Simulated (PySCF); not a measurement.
# Atomic charges against the basis set

Species: pivaloyl fluoride, C₅H₉FO.
Atom-mapped SMILES: `[CH3:1][C:2]([CH3:3])([CH3:4])[C:5](=[O:6])[F:7]` (hydrogens: H8, H9, H10 on C1; H11, H12, H13 on C3; H14, H15, H16 on C4)

PBE0 throughout (PySCF), one geometry, spherical d and f functions. Geometry: PBE0-D3(BJ)/def2-SVP; no solvent, vibrations or thermal averaging. Atoms taken as equivalent share a column and are averaged.

Mulliken charges (e):

```tsv
basis	functions	C1/C3/C4	C2	C5	O6	F7	H8 (×9)
pcSseg-0	81	-0.492	-0.826	+0.881	-0.431	-0.326	+0.242
cc-pVDZ	143	+0.007	-0.474	+0.363	-0.183	-0.173	+0.050
def2-SVP	143	+0.010	-0.509	+0.380	-0.168	-0.200	+0.052
aug-cc-pVDZ	242	+1.111	-2.485	+0.976	-0.510	-0.501	-0.090
def2-TZVP	271	-0.384	+0.018	+0.328	-0.236	-0.170	+0.135
```

IAO charges (e):

```csv
basis,functions,C1/C3/C4,C2,C5,O6,F7,H8 (×9)
pcSseg-0,81,-0.412,-0.035,+0.555,-0.360,-0.258,+0.148
cc-pVDZ,143,-0.410,0.000,+0.604,-0.383,-0.280,+0.143
def2-SVP,143,-0.399,-0.007,+0.604,-0.383,-0.280,+0.140
aug-cc-pVDZ,242,-0.420,+0.001,+0.617,-0.395,-0.290,+0.148
def2-TZVP,271,-0.422,-0.003,+0.623,-0.398,-0.291,+0.148
```

Hirshfeld charges (e):

| basis | functions | C1/C3/C4 | C2 | C5 | O6 | F7 | H8 (×9) |
| --- | --- | --- | --- | --- | --- | --- | --- |
| pcSseg-0 | 81 | -0.107 | +0.039 | +0.234 | -0.214 | -0.081 | +0.038 |
| cc-pVDZ | 143 | -0.111 | +0.020 | +0.230 | -0.215 | -0.070 | +0.041 |
| def2-SVP | 143 | -0.114 | +0.022 | +0.241 | -0.221 | -0.075 | +0.042 |
| aug-cc-pVDZ | 242 | -0.122 | +0.003 | +0.238 | -0.221 | -0.077 | +0.047 |
| def2-TZVP | 271 | -0.118 | +0.007 | +0.237 | -0.224 | -0.078 | +0.046 |

Some averages cover members that differ in this geometry, most widely: C1/C3/C4, Mulliken in def2-TZVP -0.396 to -0.362; C1/C3/C4, Mulliken in def2-SVP -0.001 to +0.031 e.

Problem. Which scheme is steadiest as the basis changes?

Solution. Largest range over the bases for any column: Hirshfeld 0.04 e, IAO 0.07 e, Mulliken 2.50 e. Hirshfeld charges move least and Mulliken charges most, counted in e.

Problem. How much do the charges still move between the two largest bases, aug-cc-pVDZ and def2-TZVP?

Solution. At most, over all atoms: Mulliken 2.502 e, IAO 0.007 e, Hirshfeld 0.005 e.

Problem. What do the same runs give for the total energy, the frontier levels and the dipole moment?

Solution. 
| basis | energy (Eh) | HOMO (eV) | LUMO (eV) | μ (D) |
| --- | --- | --- | --- | --- |
| pcSseg-0 | -369.7744 | -8.74 | -0.40 | 3.09 |
| cc-pVDZ | -370.6474 | -8.37 | 0.02 | 2.78 |
| def2-SVP | -370.3545 | -8.52 | -0.11 | 2.87 |
| aug-cc-pVDZ | -370.6725 | -8.63 | -0.35 | 3.05 |
| def2-TZVP | -370.7717 | -8.62 | -0.26 | 3.01 |

The dipole is fixed by the density alone, so its range of 0.31 D shows that the density itself changes with the basis, not only its division among atoms.

Wall time of the runs with 16 atoms in the input: PBE0/pcSseg-0 NMR shielding, 7.1 s; PBE0/def2-SVP NMR shielding, 14 s; PBE0/cc-pVDZ NMR shielding, 15 s; PBE0/aug-cc-pVDZ NMR shielding, 33 s; PBE0/def2-TZVP NMR shielding, 40 s. They ran on one thread of Arm Neoverse V1. This isn't a like-for-like benchmark. The hosts were shared, so the times are rough.
